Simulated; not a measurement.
A set of 12 reactions (hydrogenolysis), with CCSD(T)/CBS values in kJ/mol:

```tsv
reaction	ΔE
`[CH3][Sb]([CH3])[SH]` + H₂ → `[CH3][SbH][CH3]` + H₂S	46.3
`O[SiH2][AlH][Cl]` + H₂ → `[AlH2][Cl]` + `O[SiH3]`	-23.5
`CN(C)CCCN` + H₂ → `CCCN` + `CNC`	-67.0
`[SH][Mg][Cl]` + H₂ → `[MgH][SH]` + HCl	182.9
`CC(O)CF` + H₂ → `CCCF` + H₂O	-90.1
`OB1OC1S` + H₂ → `SC1BO1` + H₂O	90.4
`[Cl][Ge]([Cl])([Cl])[SeH]` + H₂ → `[Cl][GeH]([Cl])[SeH]` + HCl	47.7
`CO[SiH2][Se]C` + H₂ → `CO[SiH2][SeH]` + CH₄	-68.0
`CC(O)CO` + H₂ → `OCCO` + CH₄	-48.5
`C=C(Br)BC` + H₂ → `BC(=C)Br` + CH₄	-10.9
`F[SiH2][InH2]` + H₂ → `[InH3]` + `F[SiH3]`	0.6
`[CH3][Cd][CH](C)C` + H₂ → `C[CH2][Cd][CH3]` + CH₄	-74.7
```

Computed with an electronic-structure code on PBE0-D4/def2-TZVP structures; ΔE is electronic, products minus reactants. CCSD(T)/CBS is the MP2 limit (def2-TZVPP, def2-QZVPP) plus CCSD(T) − MP2 in def2-TZVPP, frozen cores. This one scheme is used for every species. DFT in def2-TZVPP. B3LYP here is the variant with VWN-RPA as its local correlation; programs differ in this. Elements past krypton have def2 core potentials. For Br, Cd, Ge, In, Mg, Sb, Se outer-core shells are correlated without core-valence functions, which leaves a few kJ/mol of doubt a bond. Scalar relativity is left out up to krypton. Each species was taken in one conformer, which may not be the lowest.

(1) Give the mean, mean absolute and largest difference (level minus CCSD(T)/CBS, kJ/mol) for: PBE-D4, PBE0-D4, B3LYP-D4, ωB97M-V, B2PLYP, PBE, r2SCAN, MP2/def2-TZVPP, SCS-MP2/def2-TZVPP, CCSD(T)/def2-TZVPP, HF/def2-QZVPP, HF/CBS(def2), MP2/CBS(def2), CCSD/CBS(def2). (Estimate.)

The largest T1 diagnostic in the set is 0.016, for `SC1BO1` (customary mark 0.02).

CCSD(T)/CBS is a level of theory with its own doubt, and the functionals carry their triple-zeta basis error, so these figures describe this set and don't rank the functionals.

Results:

(1) The calculation gave: 
| level | mean | mean absolute | largest |
| --- | --- | --- | --- |
| PBE-D4 | 4.2 | 6.7 | 19.2 |
| PBE0-D4 | 0.2 | 4.2 | 10.6 |
| B3LYP-D4 | -0.5 | 3.9 | 9.2 |
| ωB97M-V | -1.5 | 4.1 | -7.2 |
| B2PLYP | -5.4 | 6.5 | -12.1 |
| PBE | -1.6 | 6.9 | 13.3 |
| r2SCAN | 1.4 | 4.6 | 12.2 |
| MP2/def2-TZVPP | 2.7 | 4.1 | 9.1 |
| SCS-MP2/def2-TZVPP | -2.6 | 4.0 | -11.5 |
| CCSD(T)/def2-TZVPP | -2.4 | 3.9 | -11.7 |
| HF/def2-QZVPP | -21.5 | 21.7 | -39.2 |
| HF/CBS(def2) | -21.6 | 21.7 | -39.3 |
| MP2/CBS(def2) | 5.2 | 5.8 | 13.0 |
| CCSD/CBS(def2) | -4.5 | 4.5 | -8.0 |

Wall times of runs on species here (2 to 21 atoms): PBE-D4/def2-TZVPP single point (32 runs), 0.1 to 12 s each on 2 to 4 threads, plus one NVIDIA H100 GPU for 3 of the runs; B97M-V/def2-TZVPP single point (27 runs), 0.15 to 14 s each on 2 to 4 threads, plus one NVIDIA H100 GPU for one of the runs; MP2/def2-QZVPP single point (22 runs), 2.6 to 34 s each on 2 to 4 threads, plus one NVIDIA H100 GPU for 3 of the runs; PBE0-D4/def2-TZVP vibrational analysis (27 runs), 0.15 s to 2.6 min each on 2 to 4 threads, plus one NVIDIA H100 GPU for one of the runs. They ran on various AMD EPYC, Arm Neoverse and Intel Xeon processors (where recorded). Some hosts and some GPUs were shared, so the times are rough. The program was a development build.
